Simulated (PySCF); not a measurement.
Someone meant to run PySCF with CASSCF(2,4)/6-31G on C3H7O, charge -1, singlet, geometry from GFN2-xTB (a state made from the parent by changing its charge).

Input for PySCF:
```python
from pyscf import gto, scf, mcscf
import numpy

mol = gto.Mole()
mol.atom = '''
    C    -1.12522259   -0.86560258   -0.00760134
    C    -0.07525978    0.29494303   -0.23645584
    C     1.34098232   -0.40914847   -0.22319369
    O    -0.19014190    1.30049752    0.57835338
    H    -0.98579335   -1.28993852    0.98645960
    H    -1.02208543   -1.65788968   -0.75398064
    H    -2.13198586   -0.45380093   -0.06504679
    H    -0.22554345    0.57842785   -1.35538482
    H     1.53033559   -0.82424429    0.76650296
    H     1.40237781   -1.20916126   -0.96592399
    H     2.11083012    0.33147478   -0.43594810
'''
mol.basis = '6-31g'
mol.charge = -1
mol.verbose = 4
mol.build()

mf = scf.RHF(mol)
mf.kernel()
mc = mcscf.CASSCF(mf, 4, 2)
mc.fix_spin_(ss=0.0)
mc.max_cycle_macro = 1
mc.kernel()
occ = numpy.linalg.eigvalsh(mc.fcisolver.make_rdm1(mc.ci, mc.ncas, mc.nelecas))[::-1]
ss = mc.fcisolver.spin_square(mc.ci, mc.ncas, mc.nelecas)[0]
print('natural occupations', occ.round(4), ' <S^2>', round(ss, 4))
```

Output, abridged:

```
******** <class 'pyscf.mcscf.mc1step.CASSCF'> ********
CAS (1e+1e, 4o), ncore = 16, nvir = 30
max_cycle_macro = 1
max_cycle_micro = 4
conv_tol = 1e-07
conv_tol_grad = None
orbital rotation max_stepsize = 0.02
orbital rotation threshold for CI restart = 0.01
augmented hessian ah_max_cycle = 30
augmented hessian ah_conv_tol = 1e-12
augmented hessian ah_linear dependence = 1e-14
augmented hessian ah_level shift = 1e-08
augmented hessian ah_start_tol = 2.5
augmented hessian ah_start_cycle = 3
augmented hessian ah_grad_trust_region = 3
kf_trust_region = 3
kf_interval = 4
ci_response_space = 4
ci_grad_trust_region = 3
with_dep4 0
natorb = False
canonicalization = True
sorting_mo_energy = False
ao2mo_level = 2
internal_rotation = False
******** <class 'pyscf.fci.addons.SpinPenaltyFCISolver'> ********
max. cycles = 50
conv_tol = 1e-08
davidson only = True
linear dependence = 1e-12
level shift = 0.001
max iter space = 12
nroots = 1
pspace_size = 400
spin = None
CASCI E = -192.390965880767  S^2 = 0.0000000
Set conv_tol_grad to 0.000316228
macro iter   1 ( 21 JK    4 micro), CASSCF E = -192.394224902414  dE = -3.25902165e-03  S^2 = 0.0000000
               |grad[o]|=0.00085  |grad[c]|=0.0158  |ddm|=0.0132  |maxRot[o]|=0.257
1-step CASSCF not converged,   1 macro ( 21 JK   4 micro) steps
CASSCF canonicalization
Density matrix diagonal elements [1.99392820e+00 3.08167045e-03 2.98902662e-03 1.10379782e-06]
CASSCF energy = -192.394224902414
CASCI E = -192.394224902414  E(CI) = -0.689918002122198  S^2 = 0.0000000
natural occupations [1.994 0.006 0.    0.   ]  <S^2> 0.0
```

Q: Why isn't this the intended calculation, and what should change?

A: max_cycle_macro is too small. The run doesn't converge: `1-step CASSCF not converged,   1 macro ( 21 JK   4 micro) steps`. Mend: leave the default.
```diff
 mc.fix_spin_(ss=0.0)
-mc.max_cycle_macro = 1
 mc.kernel()
```
The mended run converges to -192.41049 Eh.
